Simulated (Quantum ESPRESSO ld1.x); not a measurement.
The numbers below are computed, except where a source is named.
Q: The aim is neutral berkelium in [Rn] 5f9 7s2. What will ld1.x (Quantum ESPRESSO 7.5) do with this input?

```
 &input
    zed=97.0,
    iswitch=1,
    rel=1,
    lsd=1,
    dft='TPSS',
    config='[Rn] 5f9 7s2',
    verbosity='high',
    prefix='ld1',
    max_out_wfc=37,
    file_charge='ld1.rho',
 /
```

A: Refused. The program stops in ld1_setup with "meta-GGA not implemented for LSDA": ld1.x has meta-GGAs only without spin and for rel = 0 or 1.

Output (excerpt):

```
     Program LD1 v.7.5 starts

 %%%%%%%%%%%%%%%%%%%%%%%%%%%%%%%%%%%%%%%%%%%%%%%%%%%%%%%%%%%%%%%%%%%%%%%%%%%%%%
     Error in routine ld1_setup (2):
     meta-GGA not implemented for LSDA
 %%%%%%%%%%%%%%%%%%%%%%%%%%%%%%%%%%%%%%%%%%%%%%%%%%%%%%%%%%%%%%%%%%%%%%%%%%%%%%

     stopping ...
```

Run on one thread of a shared host, so times are rough (Intel(R) Xeon(R) Processor @ 2.60GHz): 0.3 s of CPU time, 0.67 s wall, peak memory 26 MiB.
